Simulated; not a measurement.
`N#C[SiH](Cl)[SiH2]F` + H₂O → `O[SiH](Cl)[SiH2]F` + `C#N` at 400 K and 1 bar (formal hydrolysis of the Si–C bond).

Program: an electronic-structure code. Geometries: PBE0-D4/def2-TZVP. ΔE: electronic, gas phase. CCSD(T)/CBS adds triple-zeta CCSD(T) − MP2 to the extrapolated MP2 energy (def2 sets, frozen cores). This one scheme is used for every species. Each species was taken in one conformer, which may not be the lowest.

```csv
species,CCSD(T)/CBS energy (Eh),H − E (kJ/mol),S (J/(mol·K))
`N#C[SiH](Cl)[SiH2]F`,-1232.38364,141.9,432.2
H₂O,-76.37941,69.8,198.6
`O[SiH](Cl)[SiH2]F`,-1215.46540,154.5,412.8
`C#N`,-93.32098,56.1,211.9
```

H − E and S are ideal-gas, rigid-rotor, harmonic terms from PBE0-D4/def2-TZVP, for one conformer and one mirror image of each species. 1 Eh = 2625.50 kJ/mol, R = 8.31446 J/(mol·K).

Problem. By hand: ΔE, ΔH, ΔS and ΔG.

Solution. ΔE = (-1215.46540) + (-93.32098) − (-1232.38364) − (-76.37941) = -0.02333 Eh = -61.3 kJ/mol. Δ(H − E) = 154.5 + 56.1 − 141.9 − 69.8 = -1.1, so ΔH = -62.4 kJ/mol. ΔS = 412.8 + 211.9 − 432.2 − 198.6 = -6.1 J/(mol·K). ΔG = -62.4 − 400 × (-6.1)/1000 = -60.0 kJ/mol.

Problem. By hand: the equilibrium constant, and the temperature at which ΔG would vanish if ΔH and ΔS stayed fixed.

Solution. log₁₀ K = −ΔG/(RT ln 10) = 7.8. ΔG = 0 at ΔH/ΔS = 10230 K, far beyond where these terms or the molecules hold.

The number of gas molecules stays the same, so ΔS is small and ΔH decides. A doubt of 5 kJ/mol in ΔE shifts log₁₀ K by 0.7 here. Other conformers and mirror images would add mixing entropy, several J/(mol·K) or more a flexible species. Modes under 60 cm⁻¹, often nearly free rotors, make the harmonic entropy too high. These are equilibria of isolated gas molecules and say nothing of rates. Largest T1 diagnostic: 0.014 (customary marks: 0.02 for closed shells, 0.045 for open ones).

Wall-clock times of runs on species here (3 to 9 atoms): PBE0-D4/def2-TZVP relaxation (4 runs), 0.8 to 70 s each; PBE0-D4/def2-TZVP vibrational analysis (4 runs), 0.8 s to 2.9 min each. They ran on 2 to 4 threads of Intel Xeon Platinum 8488C (where recorded). Some hosts were shared, and the program was a development build.
